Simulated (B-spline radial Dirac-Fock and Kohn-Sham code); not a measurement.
## Binding energies of C⁺

System: C⁺, [He] 2s2 2p1, inside a Watson sphere of charge -1 and radius 1.8 Å (a model of the Madelung potential; inside it an electron's potential energy is raised by 8.0 eV); nuclear rms radius 2.4702 fm (A = 12).

Level of theory: relaxed Dirac-Fock hole states (ΔSCF) with Breit and QED corrections and a finite nucleus; a B-spline atomic structure program. No correlation. Energies are counted from the vacuum level.

All terms are in eV, carry their sign (relaxation lowers the binding energy) and add up to the binding energy; ⟨r⟩ is the mean radius of the orbital in the initial state.

```
 subshell  −ε (Koopmans)  relaxation  Gaunt  retardation  self-energy  vacuum polarisation  binding energy  ⟨r⟩ (bohr)
   K (1s)          316.0       -8.14  -0.07         0.00        -0.02                 0.00           307.8       0.268
  L1 (2s)          23.46       -0.76   0.00         0.00         0.00                 0.00           22.69       1.477
L2,3 (2p)          16.65       -0.58   0.00         0.00         0.00                 0.00           16.07       1.479
```

Values without a named source are computed, but for edge energies of neutral atoms, which are taken from tables.
